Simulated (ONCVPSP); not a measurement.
## Pseudopotential generation for Yb (Z = 70): ONCV, PBE, scalar-relativistic.

Yb (Z = 70), optimised norm-conserving Vanderbilt (ONCV), made with ONCVPSP 4.0.1 (PBE, scalar-relativistic). Core [Kr] 4d10 5s2, reference 4f14 5p6 6s2. Waves: 6s: rc 3.50 bohr, ncon 4, nbas 8, qcut 2.2 1/bohr, 1 projector; 5p: rc 1.55 bohr, ncon 4, nbas 8, qcut 4.7 1/bohr, 3 projectors, debl 1.9 Ha; d scattering state at 0.06 Ha: rc 2.95 bohr, ncon 3, nbas 7, qcut 3.1 1/bohr, 2 projectors, debl 3.5 Ha; 4f: rc 0.85 bohr, ncon 4, nbas 9, qcut 18.7 1/bohr, 3 projectors, debl 3.5 Ha. Local part: polynomial inside 0.70 bohr (lpopt 4, dvloc0 2 Ha). Core correction: Teter function fitted to the true core (icmod 2), fcfact 0.6.

(1) Does this generation succeed?

Answers

(1) No. ONCVPSP 4.0.1 stopped with "sratom123: lschfb convergence ERROR n,l,iter= 4 3 2": the all-electron bound-state solver failed for one shell.

Run time: the ONCVPSP run behind this lasted 0.04 s of wall time on one thread (processor not recorded).
